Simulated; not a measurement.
All-electron atom: Ra XLI in [Kr] 4d10 5s2 (not the ground configuration).

Method: scalar-relativistic Kohn-Sham, PBEsol, spin-polarised, spherical densities, point nucleus; computed with a radial shooting solver on a logarithmic mesh with Libxc functionals.

Energy parts (hartree):
total: -23994.5909
kinetic: 27922.2764
electron-nucleus: -57316.5396
Hartree: 5758.0773
exchange-correlation: -358.4051

Orbitals (lengths in bohr, moments of r in powers of bohr; r(max) is where P^2 peaks):
1s: occ. 2; eigenvalue (hartree) -3892.501; r(max) 0.008774
2s: occ. 2; eigenvalue (hartree) -767.0492; r(max) 0.05164
2p: occ. 6; eigenvalue (hartree) -655.9985; r(max) 0.04366
3s: occ. 2; eigenvalue (hartree) -237.4384; r(max) 0.1456
3p: occ. 6; eigenvalue (hartree) -206.1545; r(max) 0.1472
3d: occ. 10; eigenvalue (hartree) -177.5556; r(max) 0.1201
4s: occ. 2; eigenvalue (hartree) -99.43809; r(max) 0.3152
4p: occ. 6; eigenvalue (hartree) -88.34434; r(max) 0.3310
4d: occ. 10; eigenvalue (hartree) -77.15782; r(max) 0.3276
5s: occ. 2; eigenvalue (hartree) -53.35988; r(max) 0.5861

The highest occupied level is 5s at -1452.0 eV. Summed over all electrons, <r^2> = 3.623 bohr^2, which gives a Langevin (diamagnetic) susceptibility term of -2.87 x 10^-6 cm^3/mol.

Run time: the run behind this took 0.31 s of wall time on one thread of Arm Neoverse N1. The host was shared, so the time is rough.
